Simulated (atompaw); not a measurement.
**How hard is this Pr PAW (atompaw) potential?**

* Element: praseodymium
* Generator: atompaw 4.2.0.5
* Type: PAW
* Functional: PBE
* Relativity: scalar-relativistic
* Frozen core: [Xe]
* Valence charge: 5
* Reference configuration: 4f3 5d0 6s0 6p0 (charge +2)
* Partial waves: 6s (bound, empty); 6s channel at 0.2 Ry; 6p (bound, empty); 6p channel at 0.2 Ry; 5d (bound, empty); 5d channel at 2 Ry; 4f (bound); 4f channel at 0.2 Ry
* Local potential: vpsmatchnc scheme with l = 4 at 0 Ry, radius 2.90 bohr
* Core correction: smooth core density matched at 3.00 bohr
* Augmentation charge: besselshape compensation charge, radius 2.80 bohr; PAW radius 3.00 bohr; waves and projectors: bloechl

The pseudo-atom Hamiltonian at the reference potential is diagonalised in spherical Bessel functions j_l(qr) that vanish at 20 bohr, with q² up to the cutoff. All-electron valence levels (Ry): 6s -0.9693, 6p -0.6998, 5d -0.9925, 4f -1.0172.

**Question.** How do the lowest levels (Ry) of each channel move with the cutoff, and are there ghosts?

**Answer.**

```
cutoff (Ry)     s #1     s #2     p #1     p #2     d #1     f #1  Σ f·Δε (mRy)
          8  -2.0139  -0.9680  -0.7070  -0.5721  -0.8948  -0.7234         881.2
         12  -2.6305  -0.9690  -1.3909  -0.6992  -0.9578  -0.9098         322.2
         21  -2.9626  -0.9692  -2.1749  -0.6997  -0.9899  -0.9978          58.0
         30  -3.0264  -0.9693  -2.3437  -0.6998  -0.9922  -1.0143           8.6
         45  -3.0344  -0.9693  -2.3750  -0.6998  -0.9925  -1.0171           0.3
         55  -3.0346  -0.9693  -2.3751  -0.6998  -0.9925  -1.0171           0.0
        400  -3.0347  -0.9693  -2.3753  -0.6998  -0.9925  -1.0172           0.0
```

Result: ghost states, extra bound levels that the all-electron valence spectrum of the same l lacks: s at -41.3 eV, p at -32.3 eV (a true bound ghost makes a file unfit for plane-wave use); 10 mRy is reached at 30 Ry and 1 mRy at 45 Ry.

Cost: the atompaw run behind this needed 11 s (wall time) on one thread (processor not recorded).
